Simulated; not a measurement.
A set of 12 reactions (group exchange), with CCSD(T)/CBS values in kJ/mol:

```csv
reaction,ΔE
`P[SiH2]C1CC1` + `C#C[SiH2]O` → `O[SiH2][SiH2]P` + `C#CC1CC1`,62.0
`Cc1cccc(C(=O)O)c1` + `CC` → `CCc1cccc(C)c1` + `O=CO`,30.9
`CCCOCCC` + `CC=O` → `CCCC(C)=O` + `CCCO`,-59.1
`F[SiH2]CBr` + `CC([SiH3])Br` → `CC([SiH3])[SiH2]F` + `BrCBr`,13.4
`[AlH2][CH2][SiH2][GeH3]` + `C#CN` → `C#[C][AlH2]` + `NC[SiH2][GeH3]`,-10.2
`[SiH3][SiH2]B[SeH]` + `C[SiH](C)[SeH]` → `C[Si](C)([SeH])[SeH]` + `B[SiH2][SiH3]`,33.2
`C[SiH2][CH2][GaH][SiH3]` + `CF` → `F[CH2][GaH][SiH3]` + `C[SiH2]C`,35.6
`F[SiH]([GaH2])[SeH]` + `N[SiH2][SiH3]` → `N[SiH]([SiH3])[SeH]` + `F[SiH2][GaH2]`,6.7
`CB(Br)C=S` + `CF` → `CB(Br)CF` + `C=S`,14.2
`O[SiH2][O][ZnH]` + `BCl` → `Cl[BH][ZnH]` + `O[SiH2]O`,102.4
`C[CH](C)[Ge][Cl]` + `CCCC(C)(C)C` → `CCCCC(C)(C)C` + `C[CH2][Ge][Cl]`,0.3
`F[SiH2]C[SiH](F)F` + `F[SiH3]` → `F[SiH2][SiH](F)F` + `C[SiH2]F`,43.0
```

Computed with an electronic-structure code on PBE0-D4/def2-TZVP structures; ΔE is electronic, products minus reactants. CCSD(T)/CBS is the MP2 limit (def2-TZVPP, def2-QZVPP) plus CCSD(T) − MP2 in def2-TZVPP, frozen cores. This one scheme is used for every species. DFT in def2-TZVPP. For Br, Ga, Ge, Se outer-core shells are correlated without core-valence functions, which leaves a few kJ/mol of doubt a bond. Scalar relativity is left out up to krypton. One conformer a species, not always the lowest.

(1) Give the mean, mean absolute and largest difference (level minus CCSD(T)/CBS, kJ/mol) for: PBE-D4, r2SCAN-D4, PBE0-D4, ωB97X-V, ωB97M-V, PBE, r2SCAN, PBE0, HF/def2-TZVPP, MP2/def2-TZVPP, SCS-MP2/def2-TZVPP, MP2/def2-QZVPP, HF/CBS(def2), CCSD/CBS(def2). (Best estimate.)

The largest T1 diagnostic in the set is 0.016, for `C=S` (customary mark 0.02).

CCSD(T)/CBS is a level of theory with its own doubt, and the functionals carry their triple-zeta basis error, so these figures describe this set and don't rank the functionals.

Results:

(1) The calculation gave: 
```csv
level,mean,mean absolute,largest
PBE-D4,-2.6,10.3,26.0
r2SCAN-D4,0.4,5.7,18.7
PBE0-D4,-1.9,7.3,23.7
ωB97X-V,-2.0,4.4,-8.6
ωB97M-V,-0.8,3.8,10.4
PBE,-3.6,11.6,-24.9
r2SCAN,0.2,6.1,18.0
PBE0,-2.8,8.7,20.5
HF/def2-TZVPP,-1.4,8.3,-22.1
MP2/def2-TZVPP,2.2,3.5,8.4
SCS-MP2/def2-TZVPP,1.2,3.5,8.1
MP2/def2-QZVPP,2.0,3.9,7.4
HF/CBS(def2),-1.3,8.8,-22.3
CCSD/CBS(def2),-0.8,1.3,-2.8
```

Wall-clock times of runs on species here (4 to 26 atoms): PBE-D4/def2-TZVPP single point (47 runs), 0.6 to 8.5 s each on 2 to 6 threads, plus one NVIDIA H100 GPU for 8 of the runs; B97M-V/def2-TZVPP single point (41 runs), 1.4 to 15 s each on 2 to 6 threads, plus one NVIDIA H100 GPU for 6 of the runs; MP2/def2-QZVPP single point (36 runs), 4.9 to 41 s each on 2 to 6 threads, plus one NVIDIA H100 GPU for 8 of the runs; PBE0-D4/def2-TZVP vibrational analysis (35 runs), 3.1 s to 4.5 min each on 2 to 4 threads, plus one NVIDIA H100 GPU for one of the runs. They ran on various AMD EPYC, Arm Neoverse and Intel Xeon processors (where recorded). Some hosts and some GPUs were shared, and the program was a development build.
